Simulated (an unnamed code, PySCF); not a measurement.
Gas-phase reaction R1 + R2 → P1 + P2, each structure at its B3LYP-D3(BJ)/def2-SVP stationary point, reached from a drawn start (curvature not checked).
R1, FH9O3Si4 (SMILES F[Si](O[SiH3])(O[SiH3])O[SiH3]) (charge 0, multiplicity 1):
```tsv
atom	x (Å)	y (Å)	z (Å)
F	0.8727	0.4463	-2.3614
Si	0.3231	0.1649	-0.8744
O	-0.5138	1.4739	-0.3745
Si	-0.3748	2.7842	0.6537
O	-0.6473	-1.1468	-0.9200
Si	-2.2657	-1.5587	-0.8538
O	1.5992	-0.1045	0.1069
Si	2.3863	-1.3552	0.8880
H	-1.6129	3.5940	0.5159
H	0.8132	3.6033	0.2864
H	-0.2354	2.3107	2.0594
H	-3.0121	-0.8948	-1.9581
H	-2.3575	-3.0349	-0.9934
H	-2.8407	-1.1402	0.4555
H	3.5508	-0.7732	1.6037
H	2.8500	-2.3686	-0.0993
H	1.4651	-2.0004	1.8650
```
P1, H10O4Si4 (SMILES O[Si](O[SiH3])(O[SiH3])O[SiH3]) (charge 0, multiplicity 1):
```xyz
18

O     -1.8388     0.5682    -1.3214
Si    -0.6694     0.0466    -0.2872
O     -0.4801     1.0271     1.0206
Si     0.6362     2.1494     1.5521
O      0.7398     0.0557    -1.1249
Si     1.3055    -0.0163    -2.6929
O     -1.0511    -1.4509     0.2707
Si    -0.8498    -2.3159     1.6846
H     -2.7514     0.3468    -1.1050
H      1.9075     1.4725     1.9325
H      0.9139     3.1554     0.4882
H      0.0585     2.8280     2.7424
H      2.7518    -0.3578    -2.6326
H      0.5776    -1.0645    -3.4627
H      1.1332     1.3027    -3.3621
H      0.4980    -2.0583     2.2668
H     -1.8947    -1.9290     2.6735
H     -0.9867    -3.7598     1.3576
```
P2, HF (SMILES F) (charge 0, multiplicity 1):
| atom | x (Å) | y (Å) | z (Å) |
|---|---|---|---|
| F | 0.0000 | 0.0000 | 0.4624 |
| H | 0.0000 | 0.0000 | -0.4624 |
R2: H2O (SMILES O), charge 0, multiplicity 1.

P less R. No zero-point or thermal terms. One arrangement of each flexible species, with no search for the lowest.

Frozen-core correlation throughout.

Codes used: unnamed code (Gaussian basis) for Hartree–Fock, density functionals and correlated methods; PySCF for the D3/D4 terms. No computed number here is a measurement.

PBE/def2-TZVPP gives 10.29 kcal/mol for the reaction energy.

### Question
Predict the shift from PBE, with its sign, for: PBE-D3(BJ)/def2-TZVPP, r2SCAN/def2-TZVPP, PBE0/def2-TZVPP, wB97M-V/def2-TZVPP, MP2/cc-pV(Q+d)Z, CCSD(T)/cc-pV(D+d)Z.

### Answer
PBE-D3(BJ)/def2-TZVPP -0.71; r2SCAN/def2-TZVPP 0.13; PBE0/def2-TZVPP -0.29; wB97M-V/def2-TZVPP -0.39; MP2/cc-pV(Q+d)Z -0.74; CCSD(T)/cc-pV(D+d)Z -1.69 kcal/mol. 1 of 6 lie above PBE; the widest gap is to CCSD(T)/cc-pV(D+d)Z.

The unnamed code is a first-principles code.
